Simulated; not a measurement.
Other settings, tried on TiIMe3 (C₃H₉ITi).

```yaml
crystal:
  periodic: [false, false, false]
  atoms:
    - {symbol: Ti, position_ang: [0.002719, 0.003299, 0.552186]}
    - {symbol: I, position_ang: [0.013191, 0.017766, 3.146421]}
    - {symbol: C, position_ang: [1.909047, 0.006842, -0.209233]}
    - {symbol: H, position_ang: [2.469305, 0.889961, 0.167095]}
    - {symbol: H, position_ang: [1.843726, 0.052836, -1.319289]}
    - {symbol: H, position_ang: [2.438570, -0.922447, 0.093459]}
    - {symbol: C, position_ang: [-0.963570, 1.647955, -0.206148]}
    - {symbol: H, position_ang: [-2.018576, 1.664935, 0.143154]}
    - {symbol: H, position_ang: [-0.940319, 1.586751, -1.317191]}
    - {symbol: H, position_ang: [-0.450027, 2.576337, 0.125580]}
    - {symbol: C, position_ang: [-0.948083, -1.658257, -0.188285]}
    - {symbol: H, position_ang: [-2.014392, -1.656918, 0.125534]}
    - {symbol: H, position_ang: [-0.454234, -2.580946, 0.186002]}
    - {symbol: H, position_ang: [-0.887358, -1.628114, -1.299275]}
basis:
  gaussian: {orbitals: def2-TZVP}
magnetization: {spin_polarized: true, initial_magnetization: 2}
hamiltonian: {xc: {name: RPBE}, dispersion: d4}
scf: {omitted_lower_state_checks: [starts]}
```

```sh
$ dft run in.yaml --threads 4 --pin off --events-out ev --progress --plain --max-ram 4787MiB
```

Output, abridged:

```
Functional definition: RPBE
1716 factors; their error is unknown
mean field evaluation 1: about -34400.6517 eV, gradient 1.2e2 eV
mean field evaluation 2: about -33093.2576 eV, gradient 3.6e2 eV
mean field evaluation 4: about -34136.8751 eV, gradient 3.2e2 eV
mean field evaluation 8: about -34471.4506 eV, gradient 1.9e1 eV
mean field evaluation 16: about -34473.9583 eV, gradient 7.0e0 eV
mean field evaluation 32: about -34474.3370 eV, gradient 8.5e-5 eV
mean field -34474.33697332 eV, -1266.9085162245 hartree, gradient 2.0e-6 eV, S^2 2.003838; 0 other end points of the search recorded, 0 dependent functions left out
reference -34474.33702445 eV, -1266.9085181038 hartree; 38, 36 occupied and 204, 206 virtual orbitals, 1716 factors
Total energy: -34475.31727004 eV, -1266.9445414647 hartree
Checks for a lower state left out: starts
```

It took 32 s on 4 threads of Intel Xeon on a shared host, peak host memory 0.89 GiB.

In the def2 sets I takes a core potential; there is no spin–orbit coupling.
